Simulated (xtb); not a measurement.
xtb input (GFN1-xTB):

```bash
xtb mol.xyz --gfn 1 --sp --chrg 1 --uhf 0
```
mol.xyz:
```
5

As     0.00000000    -0.00000000    -0.00000000
H     -0.86089794    -1.11813083    -0.48230707
H     -0.54108335     1.29598678    -0.50162634
H      1.38969123    -0.18816144    -0.50728243
H      0.01229005     0.01030549     1.49121583
```

Output:

```
-----------------------------------------------------------
     |                   =====================                   |
     |                           x T B                           |
     |                   =====================                   |
     |                         S. Grimme                         |
     |          Mulliken Center for Theoretical Chemistry        |
     |                    University of Bonn                     |
      -----------------------------------------------------------

   xtb is free software: you can redistribute it and/or modify it under
   the terms of the GNU Lesser General Public License as published by
   the Free Software Foundation, either version 3 of the License, or
   (at your option) any later version.

   xtb is distributed in the hope that it will be useful,
   but WITHOUT ANY WARRANTY; without even the implied warranty of
   MERCHANTABILITY or FITNESS FOR A PARTICULAR PURPOSE.  See the
   GNU Lesser General Public License for more details.

   Cite this work as:
   * C. Bannwarth, E. Caldeweyher, S. Ehlert, A. Hansen, P. Pracht,
     J. Seibert, S. Spicher, S. Grimme, WIREs Comput. Mol. Sci., 2020, 11,
     e01493. DOI: 10.1002/wcms.1493

   for GFN2-xTB:
   * C. Bannwarth, S. Ehlert and S. Grimme., J. Chem. Theory Comput., 2019,
     15, 1652-1671. DOI: 10.1021/acs.jctc.8b01176
   for GFN1-xTB:
   * S. Grimme, C. Bannwarth, P. Shushkov, J. Chem. Theory Comput., 2017,
     13, 1989-2009. DOI: 10.1021/acs.jctc.7b00118
   for GFN0-xTB:
   * P. Pracht, E. Caldeweyher, S. Ehlert, S. Grimme, ChemRxiv, 2019, preprint.
     DOI: 10.26434/chemrxiv.8326202.v1
   for GFN-FF:
   * S. Spicher and S. Grimme, Angew. Chem. Int. Ed., 2020, 59, 15665-15673.
     DOI: 10.1002/anie.202004239

   for ALPB and GBSA implicit solvation:
   * S. Ehlert, M. Stahn, S. Spicher, S. Grimme, J. Chem. Theory Comput.,
     2021, 17, 4250-4261. DOI: 10.1021/acs.jctc.1c00471

   for ddCOSMO and CPCM-X implicit solvation:
   * M. Stahn, S. Ehlert, S. Grimme, J. Phys. Chem. A,
     2023, XX, XXXX-XXXX. DOI: 10.1021/acs.jpca.3c04382

   for DFT-D4:
   * E. Caldeweyher, C. Bannwarth and S. Grimme, J. Chem. Phys., 2017,
     147, 034112. DOI: 10.1063/1.4993215
   * E. Caldeweyher, S. Ehlert, A. Hansen, H. Neugebauer, S. Spicher,
     C. Bannwarth and S. Grimme, J. Chem. Phys., 2019, 150, 154122.
     DOI: 10.1063/1.5090222
   * E. Caldeweyher, J.-M. Mewes, S. Ehlert and S. Grimme, Phys. Chem. Chem. Phys.
     2020, 22, 8499-8512. DOI: 10.1039/D0CP00502A

   for sTDA-xTB:
   * S. Grimme and C. Bannwarth, J. Chem. Phys., 2016, 145, 054103.
     DOI: 10.1063/1.4959605

   in the mass-spec context:
   * V. Asgeirsson, C. Bauer and S. Grimme, Chem. Sci., 2017, 8, 4879.
     DOI: 10.1039/c7sc00601b
   * J. Koopman and S. Grimme, ACS Omega 2019, 4, 12, 15120-15133.
     DOI: 10.1021/acsomega.9b02011

   for metadynamics refer to:
   * S. Grimme, J. Chem. Theory Comput., 2019, 155, 2847-2862
     DOI: 10.1021/acs.jctc.9b00143

   for SPH calculations refer to:
   * S. Spicher and S. Grimme, J. Chem. Theory Comput., 2021, 17, 1701-1714
     DOI: 10.1021/acs.jctc.0c01306

   for ONIOM refer to:
   * C. Plett, A. Katbashev, S. Ehlert, S. Grimme, M. Bursch,
     Phys. Chem. Chem. Phys., 2023, 25, 17860-17868. DOI: 10.1039/D3CP02178E

   for DIPRO refer to:
   * J. Kohn, N. Gildemeister, S. Grimme, D. Fazzi, A. Hansen,
     J. Chem. Phys., 2023, just accepted.

   for PTB refer to:
   * S. Grimme, M. Mueller, A. Hansen, J. Chem. Phys., 2023, 158, 124111.
     DOI: 10.1063/5.0137838

   with help from (in alphabetical order)
   P. Atkinson, C. Bannwarth, F. Bohle, G. Brandenburg, E. Caldeweyher
   M. Checinski, S. Dohm, S. Ehlert, S. Ehrlich, I. Gerasimov, C. Hölzer
   A. Katbashev, J. Kohn, J. Koopman, C. Lavigne, S. Lehtola, F. März, M. Müller,
   F. Musil, H. Neugebauer, J. Pisarek, C. Plett, P. Pracht, F. Pultar,
   J. Seibert, P. Shushkov, S. Spicher, M. Stahn, M. Steiner, T. Strunk,
   J. Stückrath, T. Rose, and J. Unsleber

   ID    Z sym.   atoms
    1   33 As     1
    2    1 H      2-5

           -------------------------------------------------
          |                Calculation Setup                |
           -------------------------------------------------

           -------------------------------------------------
          |                 G F N 1 - x T B                 |
           -------------------------------------------------

        Reference                      10.1021/acs.jctc.7b00118
      * Hamiltonian:
        H0-scaling (s, p, d)           1.850000    2.250000    2.000000
        zeta-weighting                 0.000000
      * Dispersion:
        s8                             2.400000
        a1                             0.630000
        a2                             5.000000
        s9                             0.000000
      * Repulsion:
        kExp                           1.500000
        rExp                           1.000000
      * Coulomb:
        alpha                          2.000000
        third order                    atomic
        anisotropic                    false
      * Halogen bond correction:
        rad-scale                      1.300000
        damping                        0.440000

          ...................................................
          :                      SETUP                      :
          :.................................................:
          :  # basis functions                  18          :
          :  # atomic orbitals                  17          :
          :  # shells                           11          :
          :  # electrons                         8          :
          :  # halogen bonds                     0          :
          :  max. iterations                   250          :
          :  Hamiltonian                  GFN1-xTB          :
          :  restarted?                      false          :
          :  GBSA solvation                  false          :
          :  PC potential                    false          :
          :  electronic temp.          300.0000000     K    :
          :  accuracy                    1.0000000          :
          :  -> integral cutoff          0.2500000E+02      :
          :  -> integral neglect         0.1000000E-07      :
          :  -> SCF convergence          0.1000000E-05 Eh   :
          :  -> wf. convergence          0.2000000E-04 e    :
          :  Broyden damping             0.4000000          :
          :  net charge                          1          :
          :  unpaired electrons                  0          :
          ...................................................

 iter      E             dE          RMSdq      gap      omega  full diag
   1     -3.9584114 -0.395841E+01  0.356E+00    7.68       0.0  T
   2     -3.9625032 -0.409178E-02  0.260E+00    8.67       1.0  T
   3     -4.0314362 -0.689330E-01  0.560E-01    8.11       1.0  T
   4     -4.0319138 -0.477538E-03  0.664E-02    8.14       1.0  T
   5     -4.0319250 -0.112650E-04  0.340E-03    8.15      13.2  T
   6     -4.0319250 -0.302953E-07  0.103E-03    8.15      43.3  T
   7     -4.0319251 -0.325125E-08  0.698E-07    8.15   64098.6  T
   8     -4.0319251 -0.888178E-15  0.352E-08    8.15  100000.0  T

   *** convergence criteria satisfied after 8 iterations ***

         #    Occupation            Energy/Eh            Energy/eV
      -------------------------------------------------------------
         1        2.0000           -1.0438447             -28.4045
         2        2.0000           -0.7896024             -21.4862
         3        2.0000           -0.7896024             -21.4862
         4        2.0000           -0.7896024             -21.4862 (HOMO)
         5                         -0.4901803             -13.3385 (LUMO)
         6                         -0.4901803             -13.3385
         7                         -0.4901803             -13.3385
         8                         -0.4079213             -11.1001
         9                         -0.4079213             -11.1001
       ...                                ...                  ...
        17                          0.6049767              16.4623
      -------------------------------------------------------------
                  HL-Gap            0.2994221 Eh            8.1477 eV
             Fermi-level           -0.6398914 Eh          -17.4123 eV

 SCC (total)                   0 d,  0 h,  0 min,  0.004 sec
 SCC setup                      ...        0 min,  0.000 sec (  4.559%)
 Dispersion                     ...        0 min,  0.000 sec (  1.840%)
 classical contributions        ...        0 min,  0.000 sec (  1.076%)
 integral evaluation            ...        0 min,  0.001 sec ( 20.375%)
 iterations                     ...        0 min,  0.002 sec ( 39.434%)
 molecular gradient             ...        0 min,  0.001 sec ( 25.797%)
 printout                       ...        0 min,  0.000 sec (  6.446%)

         :::::::::::::::::::::::::::::::::::::::::::::::::::::
         ::                     SUMMARY                     ::
         :::::::::::::::::::::::::::::::::::::::::::::::::::::
         :: total energy              -4.009495859865 Eh    ::
         :: gradient norm              0.034620426058 Eh/a0 ::
         :: HOMO-LUMO gap              8.147688885917 eV    ::
         ::.................................................::
         :: SCC energy                -4.031925051455 Eh    ::
         :: -> electrostatic           0.143445193422 Eh    ::
         :: repulsion energy           0.023194682768 Eh    ::
         :: dispersion energy         -0.000765491179 Eh    ::
         :: halogen bond corr.         0.000000000000 Eh    ::
         :: add. restraining           0.000000000000 Eh    ::
         :: total charge               1.000000000000 e     ::
         :::::::::::::::::::::::::::::::::::::::::::::::::::::

           -------------------------------------------------
          |                Property Printout                |
           -------------------------------------------------

    * Orbital Energies and Occupations

         #    Occupation            Energy/Eh            Energy/eV
      -------------------------------------------------------------
         1        2.0000           -1.0438447             -28.4045
         2        2.0000           -0.7896024             -21.4862
         3        2.0000           -0.7896024             -21.4862
         4        2.0000           -0.7896024             -21.4862 (HOMO)
         5                         -0.4901803             -13.3385 (LUMO)
         6                         -0.4901803             -13.3385
         7                         -0.4901803             -13.3385
         8                         -0.4079213             -11.1001
         9                         -0.4079213             -11.1001
        10                         -0.3394150              -9.2360
        11                         -0.3394150              -9.2360
        12                         -0.3394150              -9.2360
        13                         -0.3267171              -8.8904
        14                         -0.2387566              -6.4969
        15                          0.6049767              16.4623
       ...                                ...                  ...
        17                          0.6049767              16.4623
      -------------------------------------------------------------
                  HL-Gap            0.2994221 Eh            8.1477 eV
             Fermi-level           -0.6398914 Eh          -17.4123 eV

  Mulliken/CM5 charges         n(s)   n(p)   n(d)
     1As    0.15093 -0.10201   1.734  3.069  0.046
     2H     0.21227  0.27550   0.788  0.000  0.000
     3H     0.21227  0.27550   0.788  0.000  0.000
Note: The following floating-point exceptions are signalling: IEEE_DENORMAL
normal termination of xtb
     4H     0.21227  0.27550   0.788  0.000  0.000
     5H     0.21227  0.27550   0.788  0.000  0.000

Wiberg/Mayer (AO) data.
largest (>0.10) Wiberg bond orders for each atom

 ---------------------------------------------------------------------------
     #   Z sym  total        # sym  WBO       # sym  WBO       # sym  WBO
 ---------------------------------------------------------------------------
     1  33 As   3.456 --     3 H    0.864     2 H    0.864     4 H    0.864
                             5 H    0.864
     2   1 H    0.951 --     1 As   0.864
     3   1 H    0.951 --     1 As   0.864
     4   1 H    0.951 --     1 As   0.864
     5   1 H    0.951 --     1 As   0.864
 ---------------------------------------------------------------------------

Topologies differ in total number of bonds
Writing topology from bond orders to xtbtopo.mol

 dipole moment from electron density (au)
     X       Y       Z
   0.0000   0.0000   0.0000  total (Debye):    0.000

           -------------------------------------------------
          | TOTAL ENERGY               -4.009495859865 Eh   |
          | GRADIENT NORM               0.034620426058 Eh/α |
          | HOMO-LUMO GAP               8.147688885917 eV   |
           -------------------------------------------------

------------------------------------------------------------------------
------------------------------------------------------------------------
 total:
 SCF:
```
